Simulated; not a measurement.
Program: an electronic-structure code. Geometries: PBE0-D4/def2-TZVP. ΔE: electronic, gas phase. CCSD(T)/CBS adds triple-zeta CCSD(T) − MP2 to the extrapolated MP2 energy (def2 sets, frozen cores). This one scheme is used for every species. Functionals use def2-TZVPP. B3LYP here is the variant with VWN-RPA as its local correlation; programs differ in this. One conformer a species, not always the lowest.

`C=C(O)B[SiH3]` + HCl → `C=C(O)BCl` + SiH₄  (cleavage of the B–Si bond)

```json
{"level": "PBE-D4", "ΔE (kJ/mol)": "-102.8", "difference from CCSD(T)/CBS": "7.5"}
{"level": "r2SCAN-D4", "ΔE (kJ/mol)": "-112.2", "difference from CCSD(T)/CBS": "-1.9"}
{"level": "PBE0-D4", "ΔE (kJ/mol)": "-106.5", "difference from CCSD(T)/CBS": "3.8"}
{"level": "B3LYP-D4", "ΔE (kJ/mol)": "-112.0", "difference from CCSD(T)/CBS": "-1.7"}
{"level": "ωB97X-V", "ΔE (kJ/mol)": "-113.0", "difference from CCSD(T)/CBS": "-2.7"}
{"level": "ωB97M-V", "ΔE (kJ/mol)": "-115.8", "difference from CCSD(T)/CBS": "-5.5"}
{"level": "B2PLYP", "ΔE (kJ/mol)": "-117.7", "difference from CCSD(T)/CBS": "-7.4"}
{"level": "PBE", "ΔE (kJ/mol)": "-104.7", "difference from CCSD(T)/CBS": "5.6"}
{"level": "r2SCAN", "ΔE (kJ/mol)": "-112.9", "difference from CCSD(T)/CBS": "-2.6"}
{"level": "B3LYP", "ΔE (kJ/mol)": "-114.9", "difference from CCSD(T)/CBS": "-4.6"}
{"level": "SCS-MP2/def2-TZVPP", "ΔE (kJ/mol)": "-121.2", "difference from CCSD(T)/CBS": "-10.9"}
{"level": "CCSD/def2-TZVPP", "ΔE (kJ/mol)": "-113.4", "difference from CCSD(T)/CBS": "-3.1"}
{"level": "MP2/def2-QZVPP", "ΔE (kJ/mol)": "-120.3", "difference from CCSD(T)/CBS": "-10.0"}
{"level": "HF/CBS(def2)", "ΔE (kJ/mol)": "-127.2", "difference from CCSD(T)/CBS": "-16.9"}
{"level": "MP2/CBS(def2)", "ΔE (kJ/mol)": "-119.8", "difference from CCSD(T)/CBS": "-9.5"}
{"level": "CCSD/CBS(def2)", "ΔE (kJ/mol)": "-111.6", "difference from CCSD(T)/CBS": "-1.3"}
{"level": "CCSD(T)/CBS", "ΔE (kJ/mol)": "-110.3", "difference from CCSD(T)/CBS": "0"}
```

Largest T1 diagnostic among the species: 0.014.

In def2-TZVPP, CCSD(T) changes the Hartree–Fock value by +15.7 kJ/mol (the triples alone add +1.3 kJ/mol) and MP2 changes it by +6.2 kJ/mol. From PBE to PBE0 (25 % exact exchange), in def2-TZVPP and without D4, ΔE moves by −3.5 kJ/mol.

CCSD(T)/CBS has its own doubt, a few kJ/mol and more with outer-core shells, so smaller differences from it don't rank the levels.

Wall-clock times of runs on species here (2 to 12 atoms): PBE-D4/def2-TZVPP single point (4 runs), 0.25 to 2.8 s each on 2 to 4 threads; B3LYP-D4/def2-TZVPP single point (4 runs), 0.25 to 4.5 s each on 2 to 4 threads; r2SCAN-D4/def2-TZVPP single point (4 runs), 0.6 to 4.7 s each on 2 to 4 threads; CCSD(T)/def2-QZVPP single point (2 runs), 0.95 to 12 s each on 2 threads; PBE0-D4/def2-TZVP relaxation (4 runs), 0.65 to 91 s each on 2 to 4 threads; MP2/def2-QZVPP single point (2 runs), 17 to 25 s each on 2 to 4 threads. They ran on Arm Neoverse V1 or Intel Xeon 6975P-C (where recorded). Some hosts were shared, so the times are rough. The program was a development build.
